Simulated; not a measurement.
Reaction (substitution at a C–Ge bond): `[AlH2][CH2][GeH3]` + `BO` → `BO[CH2][AlH2]` + GeH₄

Calculated with an electronic-structure code (gas phase, PBE0-D4/def2-TZVP geometries, no zero-point term in ΔE). CCSD(T)/CBS is the MP2 limit (def2-TZVPP, def2-QZVPP) plus CCSD(T) − MP2 in def2-TZVPP, frozen cores. This one scheme is used for every species. For Ge outer-core shells are correlated without core-valence functions, which leaves a few kJ/mol of doubt a bond. Scalar relativity is left out up to krypton. One conformer a species, not always the lowest.

```
            species  CCSD(T)/CBS(def2) energy (Eh)
`[AlH2][CH2][GeH3]`                    -2360.36980
               `BO`                     -101.80414
    `BO[CH2][AlH2]`                     -383.63629
               GeH₄                    -2078.49493
```

Question: Work out ΔE.

Answer: ΔE = (-383.63629) + (-2078.49493) − (-2360.36980) − (-101.80414) = 0.04272 Eh = +112.2 kJ/mol.

Largest T1 diagnostic among the species: 0.014.

From PBE to PBE0 (25 % exact exchange), in def2-TZVPP and without D4, ΔE moves by +6.3 kJ/mol. Leaving LDA and LC-ωPBE aside and taking each functional with its dispersion term where it has one, the values, not all of them listed here, spread over 22.6 kJ/mol, from BLYP-D4 to PBE-QIDH. LDA lies −4.4 kJ/mol from PBE without D4. At CCSD(T), def2-SVP lies −17.9 kJ/mol from the extrapolated value and def2-TZVPP −2.3 kJ/mol.

Wall-clock times of runs on species here (5 to 10 atoms): BLYP-D4/def2-TZVPP single point (4 runs), 0.6 to 2.5 s each; LC-wPBE/def2-TZVPP single point (2 runs), 2.4 to 4.8 s each; MP2/def2-QZVPP single point (2 runs), 24 to 25 s each; PBE0-D4/def2-TZVP vibrational analysis (4 runs), 13 s to 2.4 min each. They ran on 2 to 4 threads of Intel Xeon Platinum 8259CL (where recorded). Some hosts were shared, so the times are rough. The program was a development build.
